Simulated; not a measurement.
Computed with an electronic-structure code on PBE0-D4/def2-TZVP structures; ΔE is electronic, products minus reactants. CCSD(T)/CBS is the MP2 limit (def2-TZVPP, def2-QZVPP) plus CCSD(T) − MP2 in def2-TZVPP, frozen cores. DFT in def2-TZVPP. B3LYP here is the variant with VWN-RPA as its local correlation; programs differ in this. For Br, Ga outer-core shells are correlated without core-valence functions, which leaves a few kJ/mol of doubt a bond. Scalar relativity is left out up to krypton. One conformer a species, not always the lowest.

`[Cl][Ga]([Cl])[Br]` + `C[N](C)[Zn][O][SiH3]` → `[SiH3][O][Ga]([Cl])[Cl]` + `C[N](C)[Zn][Br]`  (redistribution)

```tsv
level	ΔE (kJ/mol)
B97M-V	-31.2
B3LYP-D4	-33.9
r2SCAN	-33.5
PBE0	-34.6
B3LYP	-33.5
LC-ωPBE	-35.4
SCS-MP2/def2-QZVPP	-36.5
MP2/CBS(def2)	-36.4
```

Problem. What does CCSD(T)/CBS give? (Best estimate.)

Solution. Computed: -38.9 kJ/mol. The listed levels differ from it by 7.7, 5.0, 5.4, 4.3, 5.4, 3.5, 2.4, 2.5 kJ/mol.

Largest T1 diagnostic among the species: 0.015.

From PBE to PBE0 (25 % exact exchange), in def2-TZVPP and without D4, ΔE moves by −5.6 kJ/mol. Leaving LDA and LC-ωPBE aside and taking each functional with its dispersion term where it has one, the values, not all of them listed here, spread over 12.7 kJ/mol, from BHLYP-D4 to revPBE-D4.

Wall times of runs on species here (4 to 15 atoms): revPBE-D4/def2-TZVPP single point (4 runs), 2.6 to 7 s each on 2 to 4 threads, plus one NVIDIA H100 GPU for 2 of the runs; CCSD(T)/def2-TZVPP single point (2 runs), 3 to 3.6 min each on 2 to 4 threads. They ran on AMD EPYC 7R13 or Arm Neoverse V1 (where recorded). Some hosts and some GPUs were shared, and the program was a development build.
